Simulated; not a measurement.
Q: Charge is removed step by step from the 5f (averaged over the sub-levels emptied) level of Lr3+, starting from [Rn] 5f14. Method: Dirac Kohn-Sham, LDA (Slater exchange, Perdew-Wang correlation), spin-unpolarised, spherical densities, finite nucleus; Fermi nuclear charge, rms radius 5.95 fm (estimated from 0.836 A^(1/3) + 0.57 fm); computed with a radial shooting solver on a logarithmic mesh with Libxc functionals. At the starting occupation the eigenvalue is -37.441 eV. Estimate the energy to remove one whole electron from this level, the eigenvalue at the end, and how far E(n) bends from a straight line.

A: Delta-SCF 46.055 eV; final eigenvalue -54.903 eV; the deviation from the straight line is -2.183 eV at 0.5 electron removed, the largest on the grid computed. Slater's transition state (half an electron removed) gives 45.996 eV. Integrating minus the eigenvalue over the occupation (Janak's theorem) gives 46.055 eV. The mean slope of the eigenvalue, de/dn, is 17.5 eV per electron. Ionisation energy of Lr3+ in the NIST Atomic Spectra Database: 43.6 eV (semi-empirical).

Beside tabulated values, note that spin-unpolarised runs miss the spin-polarisation part of the exchange energy of open shells.

Time and hardware: 5 timed runs behind this took 0.21 s of wall time each, on one thread (processor not recorded).
